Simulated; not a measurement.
Born–Oppenheimer molecular dynamics of CH₇AlClFSi (12 atoms, charge 0, multiplicity 1). It starts from a rough guess of a transition structure, not a stationary point.

These are results of UKS PBE0/STO-3G, not measurements.

- ensemble: NVE (velocity Verlet)
- time step: 0.5 fs
- steps asked: 150
- starting velocities drawn for: 1000 K
- seed: 948367

Frames 0.5 fs apart, positions in Å, forces in eV/Å.

Velocities at 65.0 fs (Å/ps):

```
Al 11.03 -9.75 -3.35
Si 6.53 -1.34 1.57
C -0.78 1.55 -9.94
Cl -3.95 8.13 5.36
H 30.00 12.11 22.92
F -13.48 -7.09 -0.44
H 40.23 -9.25 12.47
H -90.47 9.80 30.61
H 11.93 14.25 -14.84
H -16.89 -0.06 -8.13
H -9.02 68.80 -13.26
H -40.81 31.90 -45.72
```

```xyz
12
Properties=species:S:1:pos:R:3:forces:R:3 time_fs=65.0 energy_less_start_eV=-0.806 T=1625
Al -0.554 0.534 0.355 2.37 0.81 1.95
Si 1.156 -1.137 1.084 -3.00 0.96 1.36
C -1.032 0.489 -1.483 -2.19 -2.18 1.03
Cl -1.716 1.796 1.684 0.47 -0.80 -0.63
H 1.736 1.803 0.199 -2.45 0.42 -0.30
F 0.744 2.051 0.038 1.84 -1.15 0.57
H 2.494 -0.619 1.069 0.36 -0.03 -0.55
H 1.144 -2.108 2.288 -0.32 1.44 -1.77
H 0.714 -1.789 -0.111 1.19 -1.25 -0.39
H -1.039 1.469 -1.946 -0.23 0.09 -0.43
H -2.053 -0.044 -1.540 1.54 1.49 -0.30
H -0.364 -0.208 -1.982 0.40 0.22 -0.53
12
Properties=species:S:1:pos:R:3:forces:R:3 time_fs=65.5 energy_less_start_eV=-0.801 T=1622
Al -0.548 0.529 0.354 2.26 0.90 1.91
Si 1.159 -1.137 1.085 -2.80 1.03 1.34
C -1.032 0.489 -1.488 -2.30 -1.45 1.24
Cl -1.718 1.800 1.687 0.55 -0.91 -0.74
H 1.748 1.810 0.210 -3.10 0.53 -0.42
F 0.738 2.047 0.038 2.52 -1.22 0.68
H 2.515 -0.624 1.075 -0.01 -0.18 -0.48
H 1.099 -2.101 2.301 -0.16 1.47 -1.89
H 0.721 -1.784 -0.119 1.20 -1.24 -0.30
H -1.048 1.469 -1.950 -0.13 0.17 -0.35
H -2.056 -0.008 -1.546 1.24 1.11 -0.26
H -0.384 -0.192 -2.006 0.72 -0.20 -0.73
12
Properties=species:S:1:pos:R:3:forces:R:3 time_fs=66.0 energy_less_start_eV=-0.808 T=1628
Al -0.543 0.524 0.352 2.14 0.99 1.84
Si 1.162 -1.138 1.086 -2.61 1.11 1.23
C -1.034 0.489 -1.493 -2.19 -0.70 1.40
Cl -1.720 1.804 1.689 0.64 -1.01 -0.83
H 1.753 1.817 0.220 -3.44 0.55 -0.51
F 0.731 2.043 0.038 2.88 -1.21 0.75
H 2.535 -0.629 1.079 -0.36 -0.32 -0.41
H 1.053 -2.091 2.309 0.00 1.46 -1.95
H 0.732 -1.781 -0.127 1.21 -1.21 -0.17
H -1.057 1.470 -1.956 -0.02 0.21 -0.24
H -2.055 0.031 -1.554 0.79 0.68 -0.23
H -0.402 -0.176 -2.031 0.95 -0.56 -0.88
12
Properties=species:S:1:pos:R:3:forces:R:3 time_fs=66.5 energy_less_start_eV=-0.833 T=1647
Al -0.537 0.520 0.351 2.01 1.07 1.76
Si 1.165 -1.138 1.087 -2.44 1.19 1.03
C -1.035 0.490 -1.497 -1.83 0.01 1.46
Cl -1.722 1.808 1.692 0.72 -1.10 -0.92
H 1.749 1.827 0.229 -3.48 0.51 -0.54
F 0.725 2.039 0.038 2.96 -1.13 0.77
H 2.555 -0.635 1.083 -0.68 -0.43 -0.33
H 1.007 -2.078 2.313 0.15 1.40 -1.94
H 0.745 -1.781 -0.136 1.21 -1.16 -0.03
H -1.066 1.471 -1.962 0.11 0.24 -0.11
H -2.053 0.072 -1.562 0.21 0.20 -0.20
H -0.418 -0.162 -2.058 1.05 -0.80 -0.95
12
Properties=species:S:1:pos:R:3:forces:R:3 time_fs=67.0 energy_less_start_eV=-0.877 T=1681
Al -0.530 0.515 0.350 1.89 1.15 1.67
Si 1.167 -1.138 1.088 -2.30 1.28 0.75
C -1.037 0.490 -1.501 -1.25 0.59 1.39
Cl -1.724 1.812 1.694 0.79 -1.19 -1.00
H 1.737 1.837 0.236 -3.24 0.42 -0.52
F 0.720 2.035 0.038 2.74 -1.01 0.74
H 2.573 -0.642 1.085 -0.95 -0.52 -0.26
H 0.961 -2.061 2.313 0.29 1.30 -1.87
H 0.761 -1.784 -0.145 1.20 -1.08 0.14
H -1.075 1.472 -1.968 0.26 0.25 0.03
H -2.050 0.113 -1.571 -0.46 -0.29 -0.18
H -0.432 -0.149 -2.088 1.01 -0.89 -0.90
12
Properties=species:S:1:pos:R:3:forces:R:3 time_fs=67.5 energy_less_start_eV=-0.931 T=1722
Al -0.524 0.511 0.349 1.75 1.22 1.56
Si 1.170 -1.139 1.089 -2.17 1.37 0.41
C -1.039 0.490 -1.505 -0.53 1.00 1.18
Cl -1.726 1.816 1.697 0.87 -1.28 -1.07
H 1.718 1.848 0.243 -2.68 0.28 -0.43
F 0.715 2.031 0.038 2.22 -0.84 0.64
H 2.589 -0.650 1.087 -1.17 -0.58 -0.18
H 0.916 -2.041 2.308 0.42 1.15 -1.73
H 0.780 -1.790 -0.154 1.18 -1.00 0.31
H -1.083 1.474 -1.974 0.41 0.25 0.17
H -2.049 0.153 -1.580 -1.13 -0.73 -0.16
H -0.443 -0.139 -2.120 0.83 -0.83 -0.70
12
Properties=species:S:1:pos:R:3:forces:R:3 time_fs=68.0 energy_less_start_eV=-0.979 T=1758
Al -0.518 0.506 0.348 1.62 1.28 1.44
Si 1.172 -1.139 1.091 -2.07 1.46 0.00
C -1.041 0.490 -1.508 0.18 1.22 0.85
Cl -1.727 1.819 1.699 0.94 -1.36 -1.13
H 1.692 1.860 0.248 -1.78 0.10 -0.26
F 0.710 2.027 0.039 1.36 -0.63 0.47
H 2.602 -0.659 1.089 -1.33 -0.62 -0.09
H 0.872 -2.018 2.299 0.52 0.96 -1.52
H 0.802 -1.798 -0.162 1.15 -0.90 0.48
H -1.090 1.477 -1.980 0.57 0.25 0.30
H -2.050 0.192 -1.589 -1.68 -1.10 -0.15
H -0.452 -0.130 -2.153 0.54 -0.67 -0.39
12
Properties=species:S:1:pos:R:3:forces:R:3 time_fs=68.5 energy_less_start_eV=-1.004 T=1777
Al -0.511 0.502 0.348 1.47 1.35 1.32
Si 1.174 -1.139 1.092 -1.99 1.56 -0.45
C -1.043 0.491 -1.512 0.71 1.26 0.43
Cl -1.729 1.823 1.701 1.01 -1.43 -1.19
H 1.661 1.873 0.253 -0.52 -0.11 0.00
F 0.705 2.022 0.039 0.14 -0.40 0.20
H 2.611 -0.670 1.090 -1.42 -0.62 -0.01
H 0.830 -1.993 2.286 0.59 0.73 -1.26
H 0.826 -1.808 -0.169 1.10 -0.79 0.64
H -1.096 1.480 -1.985 0.72 0.25 0.42
H -2.055 0.227 -1.599 -2.00 -1.35 -0.12
H -0.460 -0.124 -2.188 0.20 -0.45 0.01
12
Properties=species:S:1:pos:R:3:forces:R:3 time_fs=69.0 energy_less_start_eV=-0.989 T=1765
Al -0.504 0.498 0.347 1.33 1.41 1.19
Si 1.175 -1.139 1.093 -1.91 1.66 -0.95
C -1.046 0.492 -1.515 0.94 1.18 -0.03
Cl -1.730 1.826 1.704 1.07 -1.51 -1.25
H 1.630 1.885 0.257 1.02 -0.32 0.35
F 0.700 2.018 0.039 -1.37 -0.16 -0.17
H 2.618 -0.683 1.092 -1.45 -0.60 0.08
H 0.788 -1.966 2.270 0.62 0.47 -0.93
H 0.853 -1.820 -0.174 1.03 -0.69 0.79
H -1.100 1.484 -1.989 0.86 0.25 0.53
H -2.065 0.260 -1.609 -2.00 -1.49 -0.07
H -0.467 -0.118 -2.222 -0.13 -0.21 0.44
12
Properties=species:S:1:pos:R:3:forces:R:3 time_fs=69.5 energy_less_start_eV=-0.933 T=1722
Al -0.497 0.494 0.347 1.17 1.46 1.05
Si 1.177 -1.138 1.094 -1.85 1.76 -1.46
C -1.047 0.493 -1.518 0.84 1.02 -0.49
Cl -1.732 1.830 1.706 1.13 -1.57 -1.30
H 1.601 1.896 0.263 2.62 -0.50 0.76
F 0.695 2.014 0.040 -2.92 0.05 -0.58
H 2.621 -0.697 1.093 -1.42 -0.55 0.17
H 0.748 -1.938 2.252 0.62 0.19 -0.56
H 0.883 -1.834 -0.178 0.94 -0.58 0.92
H -1.102 1.489 -1.992 0.97 0.25 0.62
H -2.079 0.289 -1.619 -1.68 -1.53 0.01
H -0.474 -0.113 -2.255 -0.43 0.00 0.86
12
Properties=species:S:1:pos:R:3:forces:R:3 time_fs=70.0 energy_less_start_eV=-0.859 T=1667
Al -0.490 0.490 0.346 1.02 1.49 0.92
Si 1.178 -1.138 1.095 -1.80 1.85 -1.98
C -1.049 0.495 -1.522 0.46 0.85 -0.90
Cl -1.733 1.833 1.708 1.19 -1.64 -1.34
H 1.578 1.906 0.270 3.88 -0.60 1.12
F 0.690 2.009 0.040 -4.14 0.18 -0.95
H 2.620 -0.712 1.095 -1.31 -0.48 0.26
H 0.710 -1.909 2.232 0.58 -0.10 -0.16
H 0.915 -1.849 -0.179 0.84 -0.48 1.02
H -1.102 1.494 -1.993 1.06 0.25 0.69
H -2.098 0.315 -1.630 -1.12 -1.50 0.10
H -0.483 -0.107 -2.287 -0.65 0.17 1.23
12
Properties=species:S:1:pos:R:3:forces:R:3 time_fs=70.5 energy_less_start_eV=-0.804 T=1626
Al -0.483 0.486 0.346 0.86 1.52 0.77
Si 1.180 -1.137 1.096 -1.76 1.91 -2.47
C -1.051 0.496 -1.525 -0.09 0.70 -1.24
Cl -1.735 1.836 1.710 1.25 -1.70 -1.38
H 1.564 1.915 0.280 4.37 -0.59 1.31
F 0.684 2.005 0.040 -4.58 0.22 -1.15
H 2.617 -0.729 1.098 -1.14 -0.38 0.36
H 0.673 -1.881 2.212 0.51 -0.39 0.24
H 0.949 -1.865 -0.178 0.73 -0.38 1.09
H -1.099 1.500 -1.993 1.10 0.24 0.74
H -2.119 0.336 -1.640 -0.43 -1.43 0.21
H -0.493 -0.102 -2.315 -0.80 0.28 1.52
```

Of the whole run (75 fs, mean temperature of the second half 1536 K): The conserved energy stayed within 0.57 meV per atom of its start (net change 0.33 meV per atom), so the integration is sound. The system heated up, since it started high on the potential surface and ran downhill. A run of 0.075 ps of so small a system gives no equilibrium averages. The orbitals stay closed-shell, which can raise the energy where a bond breaks towards radicals; this wasn't checked here. Limits of this set-up: minimal basis.

Run time: 12 min on 1 thread of Arm Neoverse V1 (shared host), peak memory 0.17 GiB.
